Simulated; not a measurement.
The numbers below are computed, except where a source is named.
Effect of the nuclear size on the nobelium ion No34+, [Xe] 4f14. Code: a radial shooting solver on a logarithmic mesh with Libxc functionals. Model: Dirac Kohn-Sham, PBE, spin-unpolarised, spherical densities, finite nucleus; Fermi nuclear charge, rms radius 5.9 fm. The rms radius is varied about that value; shifts are against it.

| rms radius (fm) | total energy shift (eV) | density at nucleus (e/bohr^3) | 1s1/2 shift (meV) | 2s1/2 shift (meV) | 4p1/2 shift (meV) | 5s1/2 shift (meV) | 5p1/2 shift (meV) | 5p3/2 shift (meV) | 6s1/2 (empty) shift (meV) |
|---|---|---|---|---|---|---|---|---|---|
| 5.25 | -202 | 1.578e+07 | -75400 | -14200 | -111 | -311 | -33.1 | 17.7 | -135 |
| 5.4034 | -155 | 1.545e+07 | -57800 | -10900 | -85.3 | -238 | -25.4 | 13.6 | -104 |
| 5.8989 | 0 | 1.45e+07 | 0.000 | 0.000 | 0.000 | 0.000 | 0.000 | 0.000 | 0.000 |
| 6.241 | 109 | 1.391e+07 | 40700 | 7670 | 60.3 | 168 | 18.0 | -9.56 | 73.1 |
| 7.1082 | 393 | 1.265e+07 | 147000 | 27600 | 218 | 604 | 65.0 | -34.4 | 263 |

Slopes of the eigenvalues against <r^2> in GHz/fm^2, as finite differences over the two radii next to the reference (eigenvalue slopes, not the field-shift constants of lines): 1s1/2 2440000, 2s1/2 461000, 4p1/2 3610, 5s1/2 10100, 5p1/2 1080, 5p3/2 -574, 6s1/2 (empty) 4380.

Time and hardware: 5 timed runs behind this took 0.15 s of wall time each, on one thread (processor not recorded).
